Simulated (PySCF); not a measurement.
Computed data (PySCF): σ from GIAO-PBE0/pcSseg-1, geometry: GFN2-xTB. One computed conformer, averaged over atoms made equivalent by symmetry, fast rotation or ring inversion, relativity neglected, in vacuum.

Shifts are taken against calculated references (same method and geometry level): TMS for 1H, 13C. Shifts are as computed. Against solution values, carbons near 30 ppm lie about +3 ppm off and those near 130 ppm about +5 ppm. Of 1211 compounds with measured shifts, 218 miss one by over three times the rms of a fit or turn the order of signals round; such compounds aren't used in these exercises.

(1) Order these molecules by the shift of their most deshielded carbon, lowest δ first.
A. FC[SiH]1OCCCO1
B. O=C/C([SiH3])=C/C(F)(F)[SiH2]F
C. c1cc[pH]c1
D. COc1ncnn1[SiH3]

(2) Order these molecules by the shift of their most shielded carbon-bound hydrogen, lowest δ first.
A. O=C/C([SiH3])=C/[SiH2]C(F)(F)F
B. FC[SiH]1OCCCO1
C. COc1ncnn1[SiH3]
D. O=C/C([SiH3])=C/C(F)(F)[SiH2]F

(3) How many 13C and 1H signals does each give (equivalence by symmetry and fast rotation, but not about amide C–N or C=N bonds)? `COc1ncnn1[SiH3]`, `O=C/C([SiH3])=C/[SiH2]C(F)(F)F`, `FC[SiH]1OCCCO1`, `c1cc[pH]c1`, `O=C/C([SiH3])=C/C(F)(F)[SiH2]F`

Results:

(1) A (79.9 ppm, sp3 CH2 bonded to F and Si), C (147.3 ppm, unsaturated ring CH), D (173.9 ppm, aromatic carbon bearing oxygen), B (199.5 ppm, aldehyde carbonyl carbon).

(2) B (1.28 ppm, hydrogen on an sp3 CH2 in a ring), C (4.26 ppm, hydrogen on a methyl carbon bonded to O), D (7.24 ppm, hydrogen on a β carbon of a C=C–C=O unit), A (7.92 ppm, hydrogen on a β carbon of a C=C–C=O unit).

(3) COc1ncnn1[SiH3]: 3 C, 3 H; O=C/C([SiH3])=C/[SiH2]C(F)(F)F: 4 C, 4 H; FC[SiH]1OCCCO1: 3 C, 6 H; c1cc[pH]c1: 2 C, 3 H; O=C/C([SiH3])=C/C(F)(F)[SiH2]F: 4 C, 4 H.

Timing: 5 timed runs behind this (PBE0/pcSseg-1 NMR shielding; inputs of 10 to 17 atoms) needed 23 s to 2.7 min of wall time each (median 67 s), on one thread of Arm Neoverse N1 or Intel Xeon at 2.5 GHz (where recorded). Some hosts were shared with other jobs.
